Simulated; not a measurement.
Species: the protactinium ion Pa33+. Configuration: [Kr] 4d10 4f12 (the NIST ground configuration). Calculated with a radial shooting solver on a logarithmic mesh with Libxc functionals: scalar-relativistic Kohn-Sham, BLYP, spin-polarised, spherical densities, finite nucleus; open shells are filled with parallel spins first (spin-orbit coupling, left out, can overturn this in heavy ions); Fermi nuclear charge, rms radius 5.6995 fm.

Unscreened Slater integrals over Kohn-Sham orbitals (eV). They are taken over the spin-up orbitals.

integral,value
"F0(4f,4f)",72.972
"F2(4f,4f)",38.267
"F4(4f,4f)",24.869
"F6(4f,4f)",18.161
"F0(4f,4d)",70.685
"F2(4f,4d)",35.328
"F4(4f,4d)",22.956
"G1(4f,4d)",37.876
"G3(4f,4d)",25.553
"G5(4f,4d)",18.600
"F0(4f,4p)",71.537
"F2(4f,4p)",36.280
"G2(4f,4p)",29.956
"G4(4f,4p)",21.621
"F0(4d,4d)",69.621
"F2(4d,4d)",35.567
"F4(4d,4d)",24.092
"F0(4d,4p)",70.344
"F2(4d,4p)",36.166
"G1(4d,4p)",45.431
"G3(4d,4p)",28.873
"F0(4p,4p)",71.241
"F2(4p,4p)",37.202

Derived for the open shells (J is the average intra-shell exchange parameter used in DFT+U). 4f: F4/F2 = 0.650, F6/F2 = 0.475, J = (286 F2 + 195 F4 + 250 F6)/6435 = 3.160 eV.

Run time: the run behind this needed 0.2 s (wall time) on one thread (processor not recorded).
